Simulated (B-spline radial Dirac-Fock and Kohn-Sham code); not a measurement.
# Ionisation of each subshell: Th⁸⁺

System: the Th⁸⁺ ion, [Xe] 4f14 5d10 6s2 6p2; nuclear rms radius 5.7848 fm (A = 232).

These are calculated numbers from a radial finite-basis atomic code; the model is relaxed Dirac-Fock hole states (ΔSCF) with Breit and QED corrections and a finite nucleus. The model has no electron correlation. Energies are counted from the vacuum level.

All terms are in eV, carry their sign (relaxation lowers the binding energy) and add up to the binding energy; ⟨r⟩ is the mean radius of the orbital in the initial state.

| subshell | −ε (Koopmans) | relaxation | Gaunt | retardation | QED | binding energy | ⟨r⟩ (bohr) |
| --- | --- | --- | --- | --- | --- | --- | --- |
| K (1s) | 110532.1 | -98.58 | -491.70 | 47.29 | -236.81 | 109752.3 | 0.014 |
| L1 (2s) | 20737.1 | -57.46 | -58.95 | 4.52 | -38.59 | 20586.7 | 0.058 |
| L2 (2p1/2) | 19957.5 | -63.14 | -99.81 | 9.73 | -2.59 | 19801.7 | 0.048 |
| L3 (2p3/2) | 16520.3 | -57.47 | -63.99 | 15.04 | -4.88 | 16409.0 | 0.057 |
| M1 (3s) | 5350.1 | -30.71 | -11.46 | 0.86 | -9.07 | 5299.7 | 0.152 |
| M2 (3p1/2) | 4997.0 | -32.25 | -19.56 | 1.57 | -0.86 | 4945.9 | 0.143 |
| M3 (3p3/2) | 4201.3 | -29.15 | -12.07 | 3.00 | -1.28 | 4161.8 | 0.161 |
| M4 (3d3/2) | 3641.3 | -32.75 | -8.69 | 0.83 | 0.66 | 3601.3 | 0.139 |
| M5 (3d5/2) | 3479.3 | -31.72 | -6.05 | 0.91 | 0.25 | 3442.7 | 0.144 |
| N1 (4s) | 1460.5 | -12.10 | -2.54 | 0.19 | -2.37 | 1443.7 | 0.331 |
| N2 (4p1/2) | 1301.4 | -12.24 | -4.46 | 0.34 | -0.16 | 1284.9 | 0.330 |
| N3 (4p3/2) | 1093.6 | -10.63 | -2.46 | 0.70 | -0.28 | 1081.0 | 0.365 |
| N4 (4d3/2) | 838.2 | -10.84 | -1.34 | 0.11 | 0.20 | 826.3 | 0.363 |
| N5 (4d5/2) | 799.4 | -10.36 | -0.72 | 0.13 | 0.11 | 788.6 | 0.374 |
| N6 (4f5/2) | 462.9 | -11.03 | 0.17 | -0.09 | 0.18 | 452.2 | 0.367 |
| N7 (4f7/2) | 453.2 | -10.78 | 0.44 | -0.09 | 0.14 | 442.9 | 0.372 |
| O1 (5s) | 407.8 | -3.07 | -0.51 | 0.03 | -0.55 | 403.7 | 0.701 |
| O2 (5p1/2) | 344.5 | -2.93 | -0.89 | 0.06 | -0.01 | 340.7 | 0.732 |
| O3 (5p3/2) | 296.7 | -2.36 | -0.44 | 0.15 | -0.04 | 294.1 | 0.805 |
| O4 (5d3/2) | 200.3 | -1.96 | -0.13 | 0.00 | 0.06 | 198.2 | 0.900 |
| O5 (5d5/2) | 193.0 | -1.80 | -0.02 | 0.01 | 0.04 | 191.3 | 0.927 |
| P1 (6s) | 138.2 | -0.40 | -0.12 | 0.01 | -0.13 | 137.5 | 1.459 |
| P2,3 (6p) | 112.2 | -0.26 | -0.13 | 0.03 | 0.00 | 111.8 | 1.709 |

For the deepest level, K (1s), the Breit terms make up -0.405 % of the binding energy, QED -0.216 % and orbital relaxation -0.090 %.

Spin-orbit splittings: 2p 3392.7 eV, 3p 784.1 eV, 3d 158.6 eV, 4p 203.9 eV, 4d 37.71 eV, 4f 9.25 eV, 5p 46.65 eV, 5d 6.98 eV.

Going to the tabulated ground configuration of the next ion removes an electron from P2,3 (6p), computed at 111.8 eV. NIST lists 118 ± 2.2 eV as the ionisation energy of this species (theoretical), +6.21 eV from the computed value. Where a p, d or f shell is open in either ion the computed value averages over both j values and all terms, while the table refers to the lowest levels; that difference holds spin-orbit splitting (largest in heavy or highly charged ions), term energies where several electrons share open shells, and correlation, and it can reach 10 % or more.
